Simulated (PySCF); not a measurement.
Trends in electronic spectra. Method used: PySCF, TDDFT CAM-B3LYP/def2-SVPD, vertical, gas phase, core orbitals frozen in the response. Geometries: PBE0-D3(BJ)/def2-SVP; one conformer of each isolated species. Triplets are in the Tamm–Dancoff approximation. Relativistic effects are left out although some hold elements past zinc.

Question: Rank by computed HOMO energy, highest first.
A. `n1c(Cl)cc[se]1`
B. `C[SiH3]`
C. `N[Si@@H]([SiH3])C1=CC=NC=C1`
D. `O=C(C1[SiH2]C[SiH2]1)C(F)(F)F`
E. `N[SiH2]NC=O`
F. `COc1cnn([SiH3])n1`

Answer: F (-8.25 eV), A (-8.53 eV), C (-8.71 eV), E (-8.97 eV), D (-9.66 eV), B (-10.64 eV).

| SMILES | HOMO (eV) | gap (eV) | LUMO (eV) | T1 (eV) | α (au) | S1 (eV) | S1 mainly |
| --- | --- | --- | --- | --- | --- | --- | --- |
| COc1cnn([SiH3])n1 | -8.25 | 9.01 | 0.76 | 4.34 | 86.4 | 5.91 | H→L (95%) |
| Clc1cc[se]n1 | -8.53 | 8.06 | -0.46 | 3.81 | 78.9 | 4.92 | H→L+1 (90%) |
| N[Si@@H]([SiH3])c1ccncc1 | -8.71 | 8.52 | -0.20 | 4.10 | 128.1 | 4.76 | H→L (80%) |
| N[SiH2]NC=O | -8.97 | 9.87 | 0.90 | 5.04 | 57.8 | 5.52 | H→L (36%) |
| O=C(C1[SiH2]C[SiH2]1)C(F)(F)F | -9.66 | 9.26 | -0.40 | 3.96 | 100.8 | 4.51 | H→L (57%) |
| C[SiH3] | -10.64 | 11.76 | 1.12 | 8.06 | 43.1 | 8.56 | H→L (97%) |

H and L stand for HOMO and LUMO.

- `COc1cnn([SiH3])n1`: Löwdin shares by element: HOMO carbon 30% or more, oxygen 23%, nitrogen 22% or more (atoms not listed hold the other 25%); LUMO nitrogen 61%, carbon 14% or more (atoms not listed hold the other 26%).
- `Clc1cc[se]n1`: Löwdin shares by element: HOMO selenium 47%, carbon 23% or more, chlorine 15%; LUMO carbon 39% or more, selenium 20%, nitrogen 19% (atoms not listed hold the other 21%).
- `N[Si@@H]([SiH3])c1ccncc1`: Löwdin shares by element: HOMO nitrogen 44% or more, carbon 24% or more (atoms not listed hold the other 32%); LUMO carbon 42% or more, nitrogen 18% or more (atoms not listed hold the other 40%).
- `N[SiH2]NC=O`: Löwdin shares by element: HOMO nitrogen 45%, oxygen 31%, carbon 7% (atoms not listed hold the other 17%); LUMO silicon 22%, carbon 21%, oxygen 14%, nitrogen 10% or more (atoms not listed hold the other 33%).
- `O=C(C1[SiH2]C[SiH2]1)C(F)(F)F`: Löwdin shares by element: HOMO oxygen 36%, carbon 32% or more (atoms not listed hold the other 32%); LUMO carbon 41% or more, oxygen 28%, silicon 6% or more (atoms not listed hold the other 24%).
- `C[SiH3]`: Löwdin shares by element: HOMO carbon 43%, silicon 29%, hydrogen 10% or more (atoms not listed hold the other 19%); LUMO silicon 38%, carbon 23%, hydrogen 15% or more (atoms not listed hold the other 24%).

Timing: 6 timed runs behind this (TDDFT CAM-B3LYP/def2-SVPD; inputs of 8 to 19 atoms) needed 26 s to 22 min of wall time each (median 1.9 min), on one thread of Arm Neoverse N1 or Arm Neoverse V1 (where recorded). Some hosts were shared with other jobs.
